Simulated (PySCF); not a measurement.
Compound: C₃H₈Ge.
Atom-mapped SMILES: `[CH2:1]=[CH:2][CH2:3][GeH3:4]` (hydrogens: H5, H6 on C1; H7 on C2; H8, H9 on C3; H10, H11, H12 on Ge4)

Structure used (GFN2-xTB), in Å, numbered top down from 1:
```
atom  x, y, z in Å
C1     2.0238    0.4136   -0.1674
C2     0.9906   -0.0180    0.5333
C3    -0.1284   -0.8238   -0.0239
Ge4   -1.7907    0.2504   -0.1323
H5     2.8055    1.0072    0.2749
H6     2.1325    0.1826   -1.2151
H7     0.9070    0.2290    1.5852
H8     0.1224   -1.1904   -1.0203
H9    -0.3222   -1.6881    0.6152
H10   -2.9410   -0.5740   -0.6224
H11   -1.6274    1.4103   -1.0592
H12   -2.1709    0.8003    1.2059
```

The closed-shell SCF was solved with PySCF and density fitting under several settings on one GFN2-xTB geometry (grid level 2 and gas phase unless stated).

| settings | basis functions | SCF cycles | E (Eh) | HOMO (eV) | LUMO (eV) | dipole (D) |
| --- | --- | --- | --- | --- | --- | --- |
| PBE0/pcSseg-1 | 132 | 11 | -2195.4511 | -7.18 | 0.23 | 0.42 |
| PBE0/def2-SVPD | 162 | 11 | -2195.3456 | -7.18 | 0.09 | 0.50 |

Question: Estimate the row for these settings: PBE0/Sadlej pVTZ, IEF-PCM methanol.

Answer: 
```tsv
settings	basis functions	SCF cycles	E (Eh)	HOMO (eV)	LUMO (eV)	dipole (D)
PBE0/Sadlej pVTZ, IEF-PCM methanol	208	11	-2195.6676	-7.08	0.00	0.72
```

Question: Over all rows, what range does the HOMO–LUMO gap span?

Answer: From 7.08 eV (PBE0/Sadlej pVTZ, IEF-PCM methanol) to 7.41 eV (PBE0/pcSseg-1).

Question: And the dipole moment?

Answer: From 0.42 D (PBE0/pcSseg-1) to 0.72 D (PBE0/Sadlej pVTZ, IEF-PCM methanol); the largest is 1.71 times the smallest, and the median is 0.50 D.

Question: Compare two rows with the functional PBE0: PBE0/pcSseg-1 and PBE0/def2-SVPD. Which energy is lower, and by how much?

Answer: PBE0/pcSseg-1 (132 functions) lies 0.1055 Eh or 66 kcal/mol below PBE0/def2-SVPD (162 functions). The smaller set gives the lower energy; the two sets aren't nested, so the variational bound doesn't order them by size.

Whole jobs, the steps after the SCF included, on one thread of an AMD EPYC 7R13, no GPU, on a shared host:

| settings | work after the SCF | wall time | peak memory |
| --- | --- | --- | --- |
| PBE0/pcSseg-1 | shieldings, charges and field gradients | 9.7 s | 0.67 GiB |
| PBE0/def2-SVPD | 6 singlets by full TDDFT, 2 Tamm–Dancoff triplets, polarisability | 11 s | 0.77 GiB |
| PBE0/Sadlej pVTZ, IEF-PCM methanol | shieldings, charges and field gradients | 22 s | 0.98 GiB |

Cycle counts include a coarse-grid stage where the run had one. The structure is a single GFN2-xTB conformer; no vibrational corrections.
